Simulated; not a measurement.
```yaml
crystal:
  periodic: [false, false, false]
  atoms:
    - {symbol: C, position_ang: [-1.383279, 0.510400, -0.215433]}
    - {symbol: W, position_ang: [0.672732, 0.232658, 0.190185]}
    - {symbol: N, position_ang: [0.667435, -0.938387, 1.482789]}
    - {symbol: N, position_ang: [1.283872, -0.438724, -1.299083]}
    - {symbol: F, position_ang: [1.513744, 1.844012, 0.666064]}
    - {symbol: H, position_ang: [-1.878453, -0.420992, -0.492675]}
    - {symbol: H, position_ang: [-1.872912, 0.908770, 0.678652]}
    - {symbol: H, position_ang: [-1.491669, 1.218498, -1.042876]}
    - {symbol: H, position_ang: [0.864463, -1.825330, 1.918894]}
    - {symbol: H, position_ang: [1.707267, -1.142102, -1.883620]}
basis:
  gaussian: {orbitals: def2-mTZVPP, fitting: {mean_field: cc-pVTZ-jkfit}}
hamiltonian: {xc: {name: wPBEh}}
```

```sh
$ dft run in.yaml --threads 4 --pin off --events-out ev --progress --plain --max-ram 10444MiB
```

Q: How does the program answer? (Estimate.)

A: the program gave: The program refused the input.
```
Functional definition: wPBEh
Error: <dir> the basis set cc-pVTZ-JKFIT has no functions for W
```
